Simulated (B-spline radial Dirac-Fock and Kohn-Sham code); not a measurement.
## Characteristic X-ray lines: Rf⁸⁰⁺

System: Rf⁸⁰⁺ in the configuration [Ar] 3d6 (predicted ground configuration).

Input of the calculation (task.json; shells as n, l, electrons):

```json
{"items": [{
  "Z": 104,
  "q": 80,
  "cfg": [[1, 0, 2], [2, 0, 2], [2, 1, 6], [3, 0, 2], [3, 1, 6], [3, 2, 6]],
  "A": 267,
  "rrms": 5.9532,
  "do": ["binding"]
}]}
```

Run with: `python xray_run.py task.json out`

Model: relaxed Dirac-Fock hole states (ΔSCF) with Breit and QED corrections and a finite nucleus. Program: an atomic code on a B-spline grid. A line energy is the difference of two single-hole energies; the list is a selection of electric-dipole transitions between resolved j subshells. The model has no electron correlation.

| line | energy (keV) | wavelength (Å) |
| --- | --- | --- |
| K-M3 | 151.650 | 0.081757 |
| K-M2 | 149.796 | 0.082769 |
| K-L3 | 134.149 | 0.092423 |
| K-L2 | 126.976 | 0.097644 |
| L1-M3 | 25.627 | 0.48381 |
| L1-M2 | 23.772 | 0.52155 |
| L2-M1 | 22.413 | 0.55317 |
| L3-M1 | 15.240 | 0.81355 |
